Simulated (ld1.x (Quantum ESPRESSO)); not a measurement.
## What the settings do to the TM potential of polonium (Po)

Base potential:

- Element: Po
- Generator: ld1.x (Quantum ESPRESSO) 7.5
- Type: norm-conserving Troullier–Martins (Kleinman–Bylander form)
- Functional: PBE
- Relativity: fully relativistic
- Frozen core: [Xe] 4f14
- Valence charge: 16
- Reference configuration: 5d10 6s2 6p3.5 (charge +0.5)
- Partial waves: 6s (bound): rc 1.85 bohr; 6p (bound): rc 2.30 bohr; 5d (bound): rc 1.85 bohr
- Local potential: all-electron potential smoothed inside 1.45 bohr (lloc = -2)
- Core correction: Bessel-smoothed model core inside 1.30 bohr

Open shells are filled in proportion to 2j + 1 (rel_dist='average').

All-electron outer shells of the reference configuration (PBE, scalar-relativistic, ld1.x):

```json
{"shell": "5s", "level (eV)": "-176.03", "outermost node (bohr)": "0.43", "outermost maximum (bohr)": "0.76"}
{"shell": "5p", "level (eV)": "-110.30", "outermost node (bohr)": "0.47", "outermost maximum (bohr)": "0.83"}
{"shell": "5d", "level (eV)": "-37.33", "outermost node (bohr)": "0.50", "outermost maximum (bohr)": "0.99"}
{"shell": "6s", "level (eV)": "-20.81", "outermost node (bohr)": "0.96", "outermost maximum (bohr)": "1.79"}
{"shell": "6p", "level (eV)": "-9.17", "outermost node (bohr)": "1.11", "outermost maximum (bohr)": "2.27"}
```

Cutoffs, loose and tight: the cutoffs (Ry, on a coarse ladder) from which the occupation-weighted sum of valence levels, in a spherical-Bessel basis at the reference potential, stays within 10 and 1 mRy of its value at 400 Ry. They do not see the model core or the augmentation charge, which bear on the density cutoff. Test errors are all-electron minus pseudo excitation energies from the reference, over the configurations 5d10 6s2 6p4; 5d10 6s2 6p3; 5d10 6s2 6p2; 5d10 6s0 6p6; 5d10 6s2 6p4.3; 5d10 6s1 6p4; 5d10 6s2 6p1. A dash means not determined; rows that change the core or the reference have their own tests.

A true bound ghost makes a file unfit for plane-wave use even where its test errors are small: the radial tests pick states by their node count and pass the ghost by.

```tsv
change	outcome	cutoff, loose	cutoff, tight	bound ghosts	largest test error (meV)
base	generated	60 Ry	100 Ry	s	+26
functional PBEsol	generated	60 Ry	100 Ry	s	+29
local potential the s channel	generated	60 Ry	100 Ry	none	-28
all radii but the core radius scaled by about 1.26 (s 2.34, p 2.90, d 2.34 bohr); local potential all-electron potential smoothed inside 1.82 bohr (lloc = -2)	generated	50 Ry	80 Ry	none	+9.3
```

Q: What comes out with this change to the base: wave 5d (bound): rc 1.85 bohr becomes 5d (bound): rc 2.34 bohr?

A: outcome: generated; cutoff, loose: 50 Ry; cutoff, tight: 80 Ry; bound ghosts: s; largest test error (meV): +25.

Q: What comes out with this change to the base: wave 6s (bound): rc 1.85 bohr becomes 6s (bound): rc 1.22 bohr?

A: outcome: generated; cutoff, loose: 180 Ry; cutoff, tight: over 300 Ry; bound ghosts: s; largest test error (meV): -302.

Q: What comes out with this change to the base: type TM semilocal; scalar-relativistic; local potential the p channel?

A: outcome: generated; cutoff, loose: 60 Ry; cutoff, tight: 100 Ry; bound ghosts: none; largest test error (meV): -31.

Timing: 7 timed runs behind this took 1.7 to 2.5 s of wall time each (median 2.3 s), on one thread (processor not recorded).
